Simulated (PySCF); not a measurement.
Input for PySCF:
```python
from pyscf import gto, scf

mol = gto.M(
    atom='''
I    -0.000000   -0.000000   -1.311008
I     0.000000    0.000000    1.311008
''',
    basis='3-21g',
    charge=1,
    spin=1,
    verbose=5,
)

mf = scf.UHF(mol)
mf.kernel()
mf.analyze()
```

Question: What does this run give for the number of basis functions, total energy, HOMO energy, nuclear repulsion energy?

Answer: 
```
Property                           Result
-------------------------  --------------
number of basis functions              62
total energy               -13774.2558 Eh
HOMO energy                     -15.99 eV
nuclear repulsion energy      566.9145 Eh
```

These values belong to the state on which the SCF converged, which isn't shown to be the lowest.
